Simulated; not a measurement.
Results of a calculation; reference values are marked as such.
In2+, 47 electrons, occupied as [Kr] 4d10 5s1.

Level of theory: scalar-relativistic Kohn-Sham, SCAN, spin-polarised, spherical densities, finite nucleus; open shells are filled with parallel spins first (spin-orbit coupling, left out, can overturn this in heavy ions); meta-GGA in the generalised Kohn-Sham scheme; Fermi nuclear charge, rms radius 4.6156 fm (a radial shooting solver on a logarithmic mesh with Libxc functionals).

Energy parts (hartree):
part                        energy
total                  -5881.81889
kinetic                 6130.69428
electron-nucleus      -14190.16251
Hartree                 2337.71585
exchange-correlation    -160.06651

Orbitals (lengths in bohr, moments of r in powers of bohr):
[
 {"orbital": "1s up", "occ.": "1", "eigenvalue (hartree)": "-1022.505", "<r^2>": "0.001195"},
 {"orbital": "1s down", "occ.": "1", "eigenvalue (hartree)": "-1022.503", "<r^2>": "0.001195"},
 {"orbital": "2s up", "occ.": "1", "eigenvalue (hartree)": "-154.2534", "<r^2>": "0.01945"},
 {"orbital": "2s down", "occ.": "1", "eigenvalue (hartree)": "-154.2530", "<r^2>": "0.01945"},
 {"orbital": "2p up", "occ.": "3", "eigenvalue (hartree)": "-138.3855", "<r^2>": "0.01537"},
 {"orbital": "2p down", "occ.": "3", "eigenvalue (hartree)": "-138.3847", "<r^2>": "0.01537"},
 {"orbital": "3s up", "occ.": "1", "eigenvalue (hartree)": "-30.05093", "<r^2>": "0.1383"},
 {"orbital": "3s down", "occ.": "1", "eigenvalue (hartree)": "-30.04995", "<r^2>": "0.1383"},
 {"orbital": "3p up", "occ.": "3", "eigenvalue (hartree)": "-24.80790", "<r^2>": "0.1395"},
 {"orbital": "3p down", "occ.": "3", "eigenvalue (hartree)": "-24.80665", "<r^2>": "0.1395"},
 {"orbital": "3d up", "occ.": "5", "eigenvalue (hartree)": "-16.70272", "<r^2>": "0.1250"},
 {"orbital": "3d down", "occ.": "5", "eigenvalue (hartree)": "-16.70158", "<r^2>": "0.1250"},
 {"orbital": "4s up", "occ.": "1", "eigenvalue (hartree)": "-5.18962", "<r^2>": "0.8172"},
 {"orbital": "4s down", "occ.": "1", "eigenvalue (hartree)": "-5.18832", "<r^2>": "0.8177"},
 {"orbital": "4p up", "occ.": "3", "eigenvalue (hartree)": "-3.62206", "<r^2>": "0.9742"},
 {"orbital": "4p down", "occ.": "3", "eigenvalue (hartree)": "-3.62117", "<r^2>": "0.9710"},
 {"orbital": "4d up", "occ.": "5", "eigenvalue (hartree)": "-1.36551", "<r^2>": "1.639"},
 {"orbital": "4d down", "occ.": "5", "eigenvalue (hartree)": "-1.35441", "<r^2>": "1.582"},
 {"orbital": "5s up", "occ.": "1", "eigenvalue (hartree)": "-0.90280", "<r^2>": "6.023"}
]

The highest occupied level is 5s up at -24.567 eV. The electron density at the nucleus is 1.794e+05 e/bohr^3 (large components only). Spin moment in Bohr magnetons: 1. The density falls to 0.001 e/bohr^3 at r = 3.54 bohr. Summed over all electrons, <r^2> = 32.10 bohr^2, which gives a Langevin (diamagnetic) susceptibility term of -25.4 x 10^-6 cm^3/mol. The spin density at the nucleus is 39.88 e/bohr^3 (1s 0.19, 2s 0.13, 3s 0.08, 4s 0.70, 5s 38.78).

Empty levels of this run are not shown, since the potential may be unsettled where no density lies.

Time and hardware: the run behind this needed 0.25 s of wall time on one thread (processor not recorded).
